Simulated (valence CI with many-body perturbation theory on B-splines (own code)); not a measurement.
Forbidden lines of Bk LVII

Method: configuration interaction combined with many-body perturbation theory (CI+MBPT): five valence electrons over a frozen Dirac-Fock core [Kr], radial functions for each j: 7 s, 7 p, 8 d, 6 f, 4 g, 1 h, with the one-electron correlation potential Σ1, the two-electron term Σ2, the three-electron term Σ3, Breit, model QED; selected CI, second order for the rest (own B-spline code, finite nucleus).

No measured spectrum was set against this ion. As an estimate, large intervals hold to a few tenths of a per cent, small ones and those within an open d or f shell to about a per cent. The list stops below the first excitations out of the core. Only levels of the ground parity were solved; by the run's estimate the other parity begins above the list, which can be wrong where configurations are misplaced.

Lines 51 to 81 of 81 in falling wavelength, among levels below 1620900 cm⁻¹, chosen from the decays that carry over 1 % of a level's rate. Wavelengths and rates use the calculated energies. Electric multipoles are in the length gauge, E1 and E2 with the static RPA response of the core. Weak lines are less certain than strong ones. Lines between different terms over intervals too small for the method are left out, as are lines whose strength nearly cancels. The highest levels of a list are the least certain.

Levels are named by their leading jj configuration (3d3/2^4 stands for four electrons in 3d with j = 3/2), which in mixed levels can hold well under half, so a name can repeat and another be missing. Letters in brackets count levels of one name in rising energy.

```tsv
λ vac (Å)	Upper	Lower	Type	A (s⁻¹)	Branch %
157.6	(4d3/2^2 4d5/2^3) J=7/2 [c]	(4d3/2^3 4d5/2^2) J=7/2 [b]	M1	1.12e+06	41.0
155.3	(4d3/2^2 4d5/2^3) J=9/2 [b]	(4d3/2^3 4d5/2^2) J=11/2	M1	9.64e+05	18.6
154.0	(4d3/2^3 4d5/2^2) J=5/2 [b]	(4d3/2^4 4d5/2) J=5/2	M1	4.53e+04	73.2
154.0	(4d3/2^3 4d5/2^2) J=5/2 [b]	(4d3/2^4 4d5/2) J=5/2	E2	9.99e+03	16.1
153.8	(4d3/2^2 4d5/2^3) J=3/2 [c]	(4d3/2^3 4d5/2^2) J=3/2 [b]	M1	7.45e+05	48.6
153.3	(4d3/2^2 4d5/2^3) J=7/2 [c]	(4d3/2^3 4d5/2^2) J=5/2 [b]	M1	4.80e+05	17.6
152.8	(4d3/2^2 4d5/2^3) J=9/2 [b]	(4d3/2^3 4d5/2^2) J=7/2 [a]	M1	7.62e+05	14.7
151.0	(4d3/2^2 4d5/2^3) J=3/2 [b]	(4d3/2^3 4d5/2^2) J=3/2 [a]	M1	4.71e+05	21.5
150.9	(4d3/2^2 4d5/2^3) J=5/2 [c]	(4d3/2^3 4d5/2^2) J=3/2 [a]	M1	8.35e+05	14.5
150.6	(4d3/2^2 4d5/2^3) J=7/2 [b]	(4d3/2^3 4d5/2^2) J=7/2 [a]	M1	6.53e+04	3.9
149.8	(4d3/2^3 4d5/2^2) J=7/2 [b]	(4d3/2^4 4d5/2) J=5/2	M1	8.88e+04	99.1
149.2	(4d3/2^2 4d5/2^3) J=7/2 [c]	(4d3/2^3 4d5/2^2) J=9/2	M1	1.07e+06	39.4
149.1	(4d3/2^3 4d5/2^2) J=1/2	(4d3/2^4 4d5/2) J=5/2	E2	7.78e+03	63.5
149.0	(4d3/2^2 4d5/2^3) J=5/2 [c]	(4d3/2^3 4d5/2^2) J=7/2 [a]	M1	1.69e+06	29.5
148.5	(4d3/2^2 4d5/2^3) J=5/2 [d]	(4d3/2^3 4d5/2^2) J=3/2 [b]	M1	1.16e+06	49.5
148.4	(4d3/2^2 4d5/2^3) J=9/2 [c]	(4d3/2^3 4d5/2^2) J=7/2 [b]	M1	1.17e+06	79.4
148.1	(4d3/2^2 4d5/2^3) J=3/2 [a]	(4d3/2^3 4d5/2^2) J=5/2 [a]	M1	2.10e+06	25.4
144.5	(4d3/2^2 4d5/2^3) J=1/2 [b]	(4d3/2^3 4d5/2^2) J=3/2 [a]	M1	1.71e+06	43.6
138.3	(4d3/2^2 4d5/2^3) J=3/2 [b]	(4d3/2^3 4d5/2^2) J=5/2 [a]	M1	7.23e+04	3.3
136.5	(4d3/2^2 4d5/2^3) J=9/2 [c]	(4d3/2^3 4d5/2^2) J=11/2	M1	2.19e+05	14.9
136.3	(4d3/2^2 4d5/2^3) J=3/2 [c]	(4d3/2^3 4d5/2^2) J=1/2	M1	5.01e+05	32.7
134.5	(4d3/2^2 4d5/2^3) J=9/2 [c]	(4d3/2^3 4d5/2^2) J=7/2 [a]	M1	6.49e+04	4.4
132.7	(4d3/2^3 4d5/2^2) J=3/2 [b]	(4d3/2^4 4d5/2) J=5/2	M1	2.59e+05	93.7
132.7	(4d3/2^3 4d5/2^2) J=3/2 [b]	(4d3/2^4 4d5/2) J=5/2	E2	7.20e+03	2.6
132.5	(4d3/2^2 4d5/2^3) J=3/2 [c]	(4d3/2^3 4d5/2^2) J=5/2 [b]	M1	2.37e+05	15.5
132.2	(4d3/2^2 4d5/2^3) J=7/2 [c]	(4d3/2^3 4d5/2^2) J=5/2 [a]	M1	3.57e+04	1.3
131.6	(4d3/2^2 4d5/2^3) J=5/2 [d]	(4d3/2^3 4d5/2^2) J=7/2 [b]	M1	2.09e+05	8.9
128.6	(4d3/2^2 4d5/2^3) J=5/2 [d]	(4d3/2^3 4d5/2^2) J=5/2 [b]	M1	2.67e+04	1.1
121.8	(4d3/2^2 4d5/2^3) J=5/2 [d]	(4d3/2^3 4d5/2^2) J=3/2 [a]	M1	2.96e+05	12.7
120.5	(4d3/2^2 4d5/2^3) J=5/2 [d]	(4d3/2^3 4d5/2^2) J=7/2 [a]	M1	3.32e+05	14.2
113.4	(4d3/2^2 4d5/2^3) J=5/2 [d]	(4d3/2^3 4d5/2^2) J=5/2 [a]	M1	2.61e+05	11.2
```

Cost: the run behind this took 3 min on one thread of Arm Neoverse V2. The host was shared with other jobs, which can slow a run.
